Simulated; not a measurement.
Computed with an electronic-structure code on PBE0-D4/def2-TZVP structures; ΔE is electronic, products minus reactants. CCSD(T)/CBS adds triple-zeta CCSD(T) − MP2 to the extrapolated MP2 energy (def2 sets, frozen cores). This one scheme is used for every species. Functionals use def2-TZVPP. One conformer a species, not always the lowest.

Reaction (ligand exchange at the Si–C bond): `Cl[SiH2]/C=C\[Si](Cl)(Cl)Cl` + `N[Si](F)(F)Cl` → `F[Si](F)(Cl)N[SiH2]Cl` + `C=C[Si](Cl)(Cl)Cl`

CCSD(T)/CBS gives -76.4 kJ/mol.

Task: Another level gave -77.8 kJ/mol. Which?
A. BHLYP/def2-TZVPP
B. PBE-D4/def2-TZVPP
C. HF/def2-TZVPP
D. CAM-B3LYP-D4/def2-TZVPP

Result: D. CAM-B3LYP-D4 -77.8, HF/def2-TZVPP -93.1, BHLYP -84.9, PBE-D4 -65.6 kJ/mol.

Largest T1 diagnostic among the species: 0.011.

In def2-TZVPP, CCSD(T) changes the Hartree–Fock value by +15.7 kJ/mol (the triples alone add +2.6 kJ/mol) and MP2 changes it by +16.3 kJ/mol. The D4 term adds +6.3 kJ/mol with B3LYP and +3.8 kJ/mol with PBE0; it sums over pairs of atoms, weighted by their polarisabilities, and B3LYP, whose exchange is more repulsive, gets the larger term.

B3LYP here is the variant with VWN-RPA as its local correlation; programs differ in this.

CCSD(T)/CBS has its own doubt, a few kJ/mol and more with outer-core shells, so smaller differences from it don't rank the levels.

Wall-clock times of runs on species here (7 to 12 atoms): PBE-D4/def2-TZVPP single point (4 runs), 2.5 to 3.3 s each on 2 to 4 threads, plus one NVIDIA H100 GPU for 2 of the runs; PBE0-D4/def2-TZVP vibrational analysis (2 runs), 2.8 to 3.3 min each on 3 to 4 threads, plus one NVIDIA H100 GPU for one of the runs. The processor was Arm Neoverse V2 (where recorded). Some hosts and some GPUs were shared, and the program was a development build.
